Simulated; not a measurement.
Consider the cleavage of the B–B bond: `ClB(Cl)B1CN1` + `N=C=O` → `O=C=NB(Cl)Cl` + `B1CN1`.

Calculated with an electronic-structure code (gas phase, PBE0-D4/def2-TZVP geometries, no zero-point term in ΔE). CBS: MP2 limit from def2 TZ/QZ plus the TZ coupled-cluster correction, frozen cores. This one scheme is used for every species. One conformer a species, not always the lowest.

| species | MP2/def2-SVP energy (Eh) |
| --- | --- |
| `ClB(Cl)B1CN1` | -1062.81676 |
| `N=C=O` | -168.09826 |
| `O=C=NB(Cl)Cl` | -1111.36459 |
| `B1CN1` | -119.59340 |

Work out ΔE.

ΔE = (-1111.36459) + (-119.59340) − (-1062.81676) − (-168.09826) = -0.04297 Eh = -112.8 kJ/mol. CCSD(T)/CBS gives -92.8 kJ/mol.

What do rigid-rotor, harmonic-oscillator terms from PBE0-D4/def2-TZVP frequencies (298.15 K, 1 bar) make of the CCSD(T)/CBS value? (Best estimate.)

Computed: ΔZPE = +0.9 kJ/mol, ΔH = -93.9 kJ/mol, ΔS = -6 J/(mol·K), ΔG = -91.9 kJ/mol. Modes under 50 cm⁻¹ make the entropy rough.

Largest T1 diagnostic among the species: 0.018.

At CCSD(T), def2-SVP lies −12.4 kJ/mol from the extrapolated value and def2-TZVPP +0.3 kJ/mol. From BLYP to BHLYP (50 % exact exchange), in def2-TZVPP and without D4, ΔE moves by −11.0 kJ/mol. Leaving LDA and LC-ωPBE aside and taking each functional with its dispersion term where it has one, the values, not all of them listed here, spread over 17.1 kJ/mol, from BHLYP-D4 to PBE-D4. LDA lies −5.8 kJ/mol from PBE without D4.

Wall-clock times of runs on species here (4 to 9 atoms): PBE-D4/def2-TZVPP single point (4 runs), 1 to 3 s each; CCSD(T)/def2-SVP single point (4 runs), 0.55 to 5.5 s each; PBE0-D4/def2-TZVP relaxation (4 runs), 7 to 45 s each; PBE0-D4/def2-TZVP vibrational analysis (4 runs), 16 s to 2.6 min each. They ran on 2 to 4 threads of Arm Neoverse V2 or Intel Xeon Platinum 8581C (where recorded). Some hosts were shared with other jobs. The program was a development build.
